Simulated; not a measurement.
`N[SiH2]B[CH2][AlH2]` + silanol → `OB[CH2][AlH2]` + `N[SiH2][SiH3]`  (redistribution)

Isolated molecules relaxed with PBE0-D4/def2-TZVP; ΔE leaves out vibrations. CCSD(T)/CBS is the MP2 limit (def2-TZVPP, def2-QZVPP) plus CCSD(T) − MP2 in def2-TZVPP, frozen cores. This one scheme is used for every species. DFT in def2-TZVPP. B3LYP here is the variant with VWN-RPA as its local correlation; programs differ in this. One conformer a species, not always the lowest. Close contacts that the SMILES don't draw, and that count in the energies: H···Al 1.86 Å in `N[SiH2]B[CH2][AlH2]`.

```csv
level,ΔE (kJ/mol),difference from CCSD(T)/CBS
PBE-D4,-29.4,-0.3
r2SCAN-D4,-25.8,3.3
B3LYP-D4,-40.8,-11.7
ωB97M-V,-29.9,-0.8
PBE0,-35.8,-6.7
HF/def2-TZVPP,-67.6,-38.5
SCS-MP2/def2-TZVPP,-33.4,-4.3
HF/CBS(def2),-66.1,-37.0
MP2/CBS(def2),-24.3,4.8
CCSD/CBS(def2),-35.2,-6.1
CCSD(T)/CBS,-29.1,0
```

Largest T1 diagnostic among the species: 0.013.

In def2-TZVPP, CCSD(T) changes the Hartree–Fock value by +35.1 kJ/mol (the triples alone add +6.1 kJ/mol) and MP2 changes it by +39.9 kJ/mol. The D4 term adds +8.0 kJ/mol with B3LYP and +4.2 kJ/mol with PBE0; it sums over pairs of atoms, weighted by their polarisabilities, and B3LYP, whose exchange is more repulsive, gets the larger term.

CCSD(T)/CBS has its own doubt, a few kJ/mol and more with outer-core shells, so smaller differences from it don't rank the levels.

Wall times of runs on species here (6 to 14 atoms): PBE-D4/def2-TZVPP single point (4 runs), 1.1 to 6 s each on 2 to 4 threads; PBE0-D4/def2-TZVP vibrational analysis (2 runs), 22 s to 2.6 min each on 2 threads. The processor was Arm Neoverse V1 (where recorded). Some hosts were shared, and the program was a development build.
